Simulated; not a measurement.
C2H7GaO, SMILES `CO[CH2][GaH2]`. Charge 0, multiplicity 1.

Z-matrix (Å, degrees):
```
C
O 1 1.403
H 1 1.091 2 107.8
H 1 1.099 2 111.1 3 119.6
H 1 1.099 2 111.1 3 -119.5
C 2 1.420 1 113.1 3 179.9
Ga 6 1.992 2 99.8 1 180.0
H 6 1.099 2 110.7 1 59.7
H 6 1.099 2 110.7 1 -59.7
H 7 1.571 6 119.6 2 85.6
H 7 1.571 6 119.9 2 -90.2
```

(1) List the harmonic frequencies (cm⁻¹, unscaled) at PBE0-D4/def2-TZVP. (An estimate is asked.)

(2) Is this a minimum?

(3) Give the ideal-gas thermochemistry at 298.15 K and 1 bar (rigid rotor, harmonic oscillator; point group Cs, symmetry number 1).

(4) And at 400, 500, 600, 800 and 1000 K?

Results:

(1) The program gave: 35, 76, 101, 226, 334, 421, 581, 658, 759, 793, 956, 1162, 1172, 1190, 1224, 1278, 1459, 1476, 1481, 1503, 1962, 1963, 2985, 2994, 3031, 3046, 3130.

(2) Yes, all 27 modes are real.

(3) Zero-point energy 215.3 kJ/mol; H(298) − E = 236.2 kJ/mol; entropy 354.7 J/(mol·K), of which translation 168.2, rotation 108.4, vibration 78.1; G(298) − E = 130.5 kJ/mol. Modes under 100 cm⁻¹ are hindered rotations or soft bends, so the harmonic entropy is rough.

(4) 
| T (K) | H − E (kJ/mol) | S (J/mol/K) | G − E (kJ/mol) |
| --- | --- | --- | --- |
| 400 | 247.4 | 386.8 | 92.7 |
| 500 | 260.3 | 415.5 | 52.6 |
| 600 | 274.9 | 442.0 | 9.7 |
| 800 | 308.0 | 489.5 | -83.6 |
| 1000 | 345.4 | 531.1 | -185.7 |

Wall times of runs on this molecule (11 atoms): PBE0-D4/def2-TZVP relaxation, 36 s; PBE0-D4/def2-TZVP vibrational analysis, 2.3 min. They ran on 4 threads of Arm Neoverse V1. The hosts were shared, and the program was a development build.
